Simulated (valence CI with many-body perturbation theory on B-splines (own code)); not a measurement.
**Ra⁸³⁺: key properties**

Calculated by relativistic CI+MBPT: three valence electrons over a frozen Dirac-Fock core [He], a basis of 11 s, 11 p, 10 d, 8 f, 5 g, 2 h functions for each j, with the one-electron correlation potential Σ1, the two-electron term Σ2, the three-electron term Σ3, Breit, model QED; selected CI, second order for the rest, scaled by the run's own slope (own B-spline code, finite nucleus).

The last digits are not significant, and no measured levels were compared; by estimate large intervals hold to a few tenths of a per cent, small ones and those within an open d or f shell to about a per cent.

Levels are named by their leading jj configuration (3d3/2^4 stands for four electrons in 3d with j = 3/2), which in mixed levels can hold well under half, so a name can repeat and another be missing.

Rates and lifetimes use the calculated energies. Strong lines usually hold to 10 to 20 %, long lifetimes can be off by a factor of two.

What is the ground level?

(2s^2 2p1/2) J=1/2, composition 100 % 2s2 2p 2P°, g = 0.590.

How well does LS coupling describe the low levels?

Among the lowest 20 levels the leading LS term, summed over configurations, holds 76 % on average. For single configurations the figures are 75 % in LS and 100 % in jj coupling. Terms mix most in the J = 1/2 level at 3002.6 × 10³ cm⁻¹, where the leading one holds 47 %.

Among levels below 202870 × 10³ cm⁻¹, which E1 lines absorb most strongly from the ground level?

to (2s^2 3d3/2) J=3/2 at 0.07168 nm, f = 0.512; to (2s 2p1/2 2p3/2) J=3/2 at 0.3353 nm, f = 0.240; to (2s 2p1/2 3p1/2) J=3/2 at 0.07506 nm, f = 0.189.

Where does the other parity begin?

At (2s 2p1/2^2) J=1/2, 3002.6 × 10³ cm⁻¹.

Name the longest-lived excited levels whose lifetime is computed, and their main decay.

(2s 2p1/2 2p3/2) J=5/2 at 29036 × 10³ cm⁻¹ lives 64.0 ps, mostly by E1 to (2s^2 2p3/2) J=3/2; (2s 2p1/2^2) J=1/2 at 3002.6 × 10³ cm⁻¹ lives 23.8 ps, mostly by E1 to (2s^2 2p1/2) J=1/2.

A run of the calculation behind this took 1.7 min of wall time on one thread of Arm Neoverse V2. The host was shared with other jobs.
